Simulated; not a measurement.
All-electron atom: Pr III in [Kr] 4d10 4f3 5s2 5p5 5d1 (not the ground configuration). Calculated with a radial shooting solver on a logarithmic mesh with Libxc functionals: scalar-relativistic Kohn-Sham, B86b exchange with PBE correlation, spin-unpolarised, spherical densities, finite nucleus; Fermi nuclear charge, rms radius 4.8919 fm.

Normalised radial functions P(r) = r R(r), r in bohr:

```
   r/bohr * 4f (the largest magnitude, 0.941, reaches the edge; | marks zero)
 0.003406 *
 0.003966 *
 0.004654 *
 0.005418 *
 0.006307 *
 0.007342 *
 0.008616 *
  0.01003 *
  0.01168 *
  0.01359 *
  0.01595 *
  0.01857 *
  0.02162 *
  0.02517 *
   0.0293 *
  0.03439 *
  0.04003 *
   0.0466 *
  0.05425 *
  0.06367 |*
  0.07412 |*
  0.08629 | *
   0.1005 |  *
   0.1179 |   *
   0.1372 |     *
   0.1598 |        *
    0.186 |           *
   0.2183 |                *
   0.2541 |                      *
   0.2958 |                            *
   0.3444 |                                   *
   0.4041 |                                         *
   0.4704 |                                               *
   0.5477 |                                                    *
   0.6376 |                                                      *
   0.7422 |                                                      *
    0.871 |                                                    *
    1.014 |                                                *
     1.18 |                                           *
    1.374 |                                     *
    1.613 |                              *
    1.877 |                        *
    2.186 |                   *
    2.544 |             *
    2.986 |         *
    3.476 |      *
    4.047 |   *
    4.711 | *
    5.529 |*
    6.436 |*
    7.493 *
    8.723 *
    10.24 *
    11.92 *
    13.87 *
```

4f: eigenvalue -16.217 eV, 0 radial nodes, <r> = 1.11 bohr, 90 % of the charge inside 1.94 bohr.

The run behind this took 0.2 s (wall time) on one thread of Arm Neoverse N1. The host was shared with other jobs, which can slow a run.
